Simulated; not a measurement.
Reactions of FGaHI (`[F][GaH][I]`).

Program: an electronic-structure code. Geometries: PBE0-D4/def2-TZVP. ΔE: electronic, gas phase. CCSD(T)/CBS adds triple-zeta CCSD(T) − MP2 to the extrapolated MP2 energy (def2 sets, frozen cores). This one scheme is used for every species, atoms too. Open shells (•) are unrestricted, without spin–orbit coupling. Spin–orbit coupling would lower the free atoms: a little for F; clearly for Ga; strongly for I. Elements past krypton have def2 core potentials. Bonds to Ga, I, Se are less sure, by a few kJ/mol each and by 10 to 20 or more in all where they break to atoms, as the def2 sets lack core-valence functions. Scalar relativity is left out up to krypton. Each species was taken in one conformer, which may not be the lowest.

Q: Order these by ΔE at CCSD(T)/CBS, lowest first. (An estimate is asked.)
A. `[F][GaH][I]` + HI → `[I][GaH][I]` + H–F
B. `[F][GaH][I]` + `C[SeH]` → `C[Se][GaH][F]` + HI
C. `[F][GaH][I]` + SiH₄ → `[F][GaH][SiH3]` + HI
D. `[F][GaH][I]` → `[F][GaH]`• + I•
E. `[F][GaH][I]` + H₂O → `[OH][GaH][F]` + HI
F. `[F][GaH][I]` + silanol → `[F][GaH][O][SiH3]` + HI
G. `[F][GaH][I]` → F• + Ga• + H• + I•

A: A (-0.55 eV), B (+0.23 eV), F (+0.54 eV), E (+0.77 eV), C (+1.19 eV), D (+3.72 eV), G (+10.88 eV).

Largest T1 diagnostic: 0.017, for `[F][GaH]`•.

Wall-clock times of runs on species here: PBE0-D4/def2-TZVP vibrational analysis (13 runs), 0.8 s to 2.2 min each. They ran on 2 to 4 threads of AMD EPYC 7R13 or Arm Neoverse V2 (where recorded), plus one NVIDIA H100 GPU for one of the runs. Some shared hosts and GPUs; development build.
